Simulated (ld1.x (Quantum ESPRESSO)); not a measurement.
Reading a pseudo-wave (neptunium (Np))

Columns: radius, all-electron u(r) and pseudo u(r) of the 7s shell (level -4.14 eV) of neptunium in the configuration [Xe] 4f14 5d10 6s2 5f4 6p6 6d1.5 7s1.5 7p0; PBE, scalar-relativistic, TM semilocal scheme, ld1.x (Quantum ESPRESSO) 7.5.

| r (bohr) | all-electron | pseudo |
| --- | --- | --- |
| 0.165 | -0.0133 | 0.0099 |
| 0.330 | -0.0329 | 0.0203 |
| 0.495 | 0.1699 | 0.0317 |
| 0.660 | 0.0916 | 0.0447 |
| 0.825 | -0.0950 | 0.0598 |
| 0.990 | -0.2300 | 0.0778 |
| 1.155 | -0.2718 | 0.0993 |
| 1.320 | -0.2360 | 0.1253 |
| 1.485 | -0.1512 | 0.1562 |
| 1.650 | -0.0429 | 0.1926 |
| 1.815 | 0.0709 | 0.2346 |
| 1.980 | 0.1790 | 0.2815 |
| 2.145 | 0.2751 | 0.3319 |
| 2.310 | 0.3566 | 0.3836 |
| 2.475 | 0.4230 | 0.4333 |
| 2.640 | 0.4750 | 0.4778 |
| 2.805 | 0.5140 | 0.5144 |
| 2.970 | 0.5415 | 0.5415 |
| 3.135 | 0.5591 | 0.5591 |
| 3.300 | 0.5683 | 0.5683 |
| 3.465 | 0.5704 | 0.5704 |
| 3.630 | 0.5667 | 0.5667 |
| 3.795 | 0.5581 | 0.5581 |
| 3.960 | 0.5457 | 0.5457 |
| 4.125 | 0.5301 | 0.5301 |
| 4.290 | 0.5121 | 0.5121 |

Task: How many radial nodes do the two functions have?

Result: The all-electron 7s function has n − l − 1 = 6 (the table is too coarse to show those close to the nucleus); the pseudo-wave has 0, since the states of the same l below it are removed with the core.

Task: At about which radius was the pseudo-wave matched?

Result: 3.15 bohr. The columns agree to 0.0005 from 2.81 bohr on; several derivatives are matched, so the curves merge somewhat inside the radius.

Task: Is the pseudo-wave norm-conserving?

Result: Yes: the TM semilocal scheme keeps the norm inside the radius equal to the all-electron one, which fixes the energy derivative of the logarithmic derivative at the level.

The calculation behind this needed 2.7 s (wall time) on one thread (processor not recorded).
